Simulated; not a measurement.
Species: Ac4+. Configuration: [Hg] 6p5. All-electron calculation, Dirac Kohn-Sham, PBEsol, spin-unpolarised, spherical densities, point nucleus; open shells fill j = l - 1/2 first. Program: a radial shooting solver on a logarithmic mesh with Libxc functionals.

Normalised radial functions P(r) = r R(r) (large component), r in bohr:

r            5d3/2
0.0007612   0.0000
0.001182    0.0001
0.001835    0.0002
0.002849    0.0006
0.00446     0.0016
0.006925    0.0046
0.01075     0.0131
0.0167      0.0364
0.02592     0.0940
0.04057     0.2158
0.063       0.3861
0.09782     0.4417
0.1519      0.0786
0.2358     -0.5529
0.3662     -0.4327
0.5731      0.6772
0.8899      1.1874
1.382       0.6309
2.146       0.1232
3.331       0.0065
5.214       0.0000

5d3/2: eigenvalue -117.98 eV, 2 radial nodes at r = 0.160, 0.445 bohr, <r> = 0.943 bohr, 90 % of the charge inside 1.38 bohr.

Cost: the calculation behind this took 0.25 s (wall time) on one thread (processor not recorded).
